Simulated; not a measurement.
Breaking the B1–H2 bond in BH5O (SMILES B.O) (multiplicity 1 held, fragments rigid). Energies count from the point at 1.199 Å.
Geometry at that point (charge 0, multiplicity 1):
```csv
atom,x (Å),y (Å),z (Å)
B,0.8751,0.0707,0.3783
H,1.2551,-1.0667,0.3823
H,1.3918,0.7923,-0.4363
H,0.6617,0.5639,1.4504
O,-0.7315,-0.1139,-0.2325
H,-0.6894,-0.4888,-1.1221
H,-1.1429,0.7573,-0.3059
```

R- and RO- levels are restricted; in cc, def2 and unpolarised 6-31G sets they are followed outwards from rest. Unrestricted levels (U-) break spin symmetry where that is lower. Curves can end on different states.

Correlated levels freeze the cores.

The values were computed with Gaussian orbitals.

Problem. One of these levels gives 390.0 kJ/mol for the energy at R = 3.838 Å. Which?
A) R-CCSD(T)/cc-pVTZ
B) R-PBE/cc-pVTZ
C) U-r2SCAN/cc-pVTZ
D) R-wB97X-V/cc-pVTZ

Solution. A, R-CCSD(T)/cc-pVTZ. The others give 511.8 (R-PBE/cc-pVTZ), 433.0 (U-r2SCAN/cc-pVTZ), 621.9 (R-wB97X-V/cc-pVTZ). This far out on a bond-breaking curve restricted coupled cluster fails (here T1 = 0.12), with CCSD tending to end too high and CCSD(T) to turn over, so the 390.0 kJ/mol reflects a failure of the method and is not the bond's true energy.

Doubts at one or more of the structures used: a restricted determinant that unrestricted orbitals would lower (R-PBE/cc-pVTZ, R-wB97X-V/cc-pVTZ, R-CCSD(T)/cc-pVTZ); a spin-contaminated determinant (U-r2SCAN/cc-pVTZ); other coupled-cluster roots lie near (R-CCSD(T)/cc-pVTZ); T1 above 0.05 (R-CCSD(T)/cc-pVTZ).
